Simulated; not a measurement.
Reactions of `C=C[Te][SiH2]C`.

Computed with an electronic-structure code on PBE0-D4/def2-TZVP structures; ΔE is electronic, products minus reactants. CBS: MP2 limit from def2 TZ/QZ plus the TZ coupled-cluster correction, frozen cores. This one scheme is used for every species. DFT in def2-TZVPP. Elements past krypton have def2 core potentials. For Te outer-core shells are correlated without core-valence functions, which leaves a few kJ/mol of doubt a bond. One conformer a species, not always the lowest. Close contacts that the SMILES don't draw, and that count in the energies: O···B 1.68 Å in `BCO`.

| reaction | r2SCAN-D4 (kJ/mol) | B2PLYP (kJ/mol) | CCSD/CBS(def2) (kJ/mol) | MP2/CBS(def2) (kJ/mol) |
| --- | --- | --- | --- | --- |
| `C=C[Te][SiH2]C` + `NB(N)O` → `COB(N)N` + `C=C[Te][SiH3]` | 98 | 95 | 100 | 110 |
| `C=C[Te][SiH2]C` + `OCCO` → `C=COCCO` + `C[SiH2][TeH]` | -2 | 3 | 10 | 20 |
| `C=C[Te][SiH2]C` + `FC(F)(F)S` → `C=CSC(F)(F)F` + `C[SiH2][TeH]` | -6 | 2 | 5 | 10 |
| `C=C[Te][SiH2]C` + `BCO` → `BCOC` + `C=C[Te][SiH3]` | 89 | 79 | 81 | 99 |

**Question.** Give the CCSD(T)/CBS values in the same order. (An estimate is asked.)

**Answer.** The calculation gave: 101, 12, 6, 88 kJ/mol.

Largest T1 diagnostic: 0.013, for `C=CSC(F)(F)F`.

Wall-clock times of runs on species here: PBE0-D4/def2-TZVP vibrational analysis (8 runs), 49 s to 3.7 min each. They ran on 2 to 4 threads of various AMD EPYC and Arm Neoverse processors (where recorded), plus one NVIDIA H100 GPU for one of the runs. Some shared hosts and GPUs; development build.
